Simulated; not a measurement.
The numbers below are computed, except where a source is named.
Mo2+, 40 electrons, occupied as [Kr] 4d4 (the NIST ground configuration). Code: a radial shooting solver on a logarithmic mesh with Libxc functionals. Model: scalar-relativistic Kohn-Sham, LDA (Slater exchange, Perdew-Wang correlation), spin-polarised, spherical densities, finite nucleus; open shells are filled with parallel spins first (spin-orbit coupling, left out, can overturn this in heavy ions); Fermi nuclear charge, rms radius 4.4091 fm.

Local quantities along the radius. ELF = 1/(1 + alpha^2) is the electron localisation function; alpha = (tau - tau_W)/tau_unif compares the Pauli kinetic energy density with that of the uniform gas (summed over spins); -r V(r) is the screened charge that the Kohn-Sham potential of spin up presents (atomic units). tau is taken from the large components.

r (bohr)	ELF	alpha	-r V(r)
0.001831	1.000	0.02173	41.65
0.002443	0.999	0.02254	41.53
0.003232	0.999	0.02413	41.37
0.00431	0.999	0.02694	41.16
0.005703	0.999	0.03144	40.89
0.007546	0.998	0.03893	40.53
0.01006	0.997	0.05240	40.05
0.01332	0.994	0.07703	39.45
0.01776	0.984	0.1295	38.65
0.0235	0.943	0.2466	37.68
0.03134	0.774	0.5399	36.44
0.04147	0.447	1.113	34.96
0.05531	0.309	1.494	33.13
0.07319	0.487	1.026	31.04
0.09761	0.733	0.6034	28.54
0.1292	0.744	0.5865	25.80
0.1723	0.439	1.131	22.71
0.2279	0.300	1.527	19.53
0.3016	0.619	0.7851	16.27
0.4022	0.778	0.5342	13.08
0.5322	0.587	0.8386	10.39
0.7098	0.192	2.053	8.070
0.9392	0.533	0.9353	6.239
1.253	0.779	0.5331	4.729
1.657	0.629	0.7682	3.709
2.211	0.322	1.453	3.083
2.925	0.109	2.859	2.712
3.901	0.018	7.470	2.433
5.162	0.001	31.82	2.219
6.885	0.000	293.9	2.078

On this mesh the ELF has minima near r = 0.055, 0.23, 0.71 bohr, which separate the shells, and maxima near 0.11 (0.77), 0.40 (0.78), 1.3 (0.78).

Self-consistent cycle (total energy in hartree, residual of the potential): 1: -4038.776686, 7e+00; 2: -4042.449598, 3e+00; 3: -4043.599551, 4e-01; 4: -4043.609678, 3e-01; 5: -4043.617425, 7e-03; 6: -4043.617277, 6e-03; 7: -4043.617291, 5e-05; 8: -4043.617291, 9e-05; 9: -4043.617291, 1e-06; 10: -4043.617291, 6e-07; 11: -4043.617291, 2e-07; 12: -4043.617291, 9e-08; 13: -4043.617291, 4e-09.

Time and hardware: the calculation behind this took 0.25 s on one thread (processor not recorded).
